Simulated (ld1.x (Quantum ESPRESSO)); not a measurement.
## Logarithmic derivatives: protactinium, TM

ld1.x (Quantum ESPRESSO) 7.5 input, shortened:

```
&input
   title='Pa', zed=91., rel=1, dft='PBE', iswitch=3,
   config='[Rn] 5f2 6d1 7s1.5 7p0.5'
 /
 &inputp
   pseudotype=2, tm=.true., lloc=0,
   nlcc=.false.
 /
4
7P  2  1   0.50   0.00  3.90  3.90  0.0
6D  3  2   1.00   0.00  4.20  4.20  0.0
5F  4  3   2.00   0.00  1.45  1.45  0.0
7S  1  0   1.50   0.00  2.65  2.65  0.0
 &test
   configts(1)='5f2 6d1 7s1.5 7p0.5'
 /
```

The phase is arctan(r·u′/u) with u = r·R(r), unwrapped; energies in Ry, scanned from -2 to 5 Ry. A pole is an energy at which the radial function vanishes at the test radius. The pseudo phase is shifted by a multiple of π to meet the all-electron one at the reference energy, and phase errors are pseudo minus all-electron; the curves can meet again beyond the range given. Levels narrower than the energy grid can be missing from the lists of poles.

```csv
channel,radius (bohr),reference energy (Ry),"poles, all-electron","poles, pseudo",unbroken range about the reference energy with phases within 0.05 rad,phase error 1 Ry above the reference energy (rad)
s,4.57,-0.34,"0.13, 3.03","0.05, 0.48, 3.75",below 0.1,-3.031
p,4.57,-0.11,"-1.68, 0.87, 4.07","0.76, 4.00",-1.6 to 1.1,-0.034
d,4.57,-0.21,"-0.04, 2.13","-0.04, 2.30",below 0.7,+0.121
f,4.57,-0.22,"-0.20, 1.51, 4.15","-0.20, 1.89",below 0.3,+0.392
```

Phases in the d channel:

```
E (Ry)  all-electron  pseudo
 -2.00         1.410   1.410
 -1.52         1.383   1.383
 -1.04         1.333   1.334
 -0.56         1.173   1.173
 -0.08        -1.512  -1.511
  0.40        -1.875  -1.866
  0.88        -3.165  -2.956
  1.36        -4.487  -4.445
  1.84        -4.660  -4.636
  2.32        -4.741  -4.715
  2.80        -4.817  -4.776
  3.28        -4.971  -4.851
  3.76        -6.423  -5.032
  4.24        -7.631  -6.654
  4.72        -7.763  -7.616
```

Time and hardware: the calculation behind this needed 4.6 s (wall time) on one thread (processor not recorded).
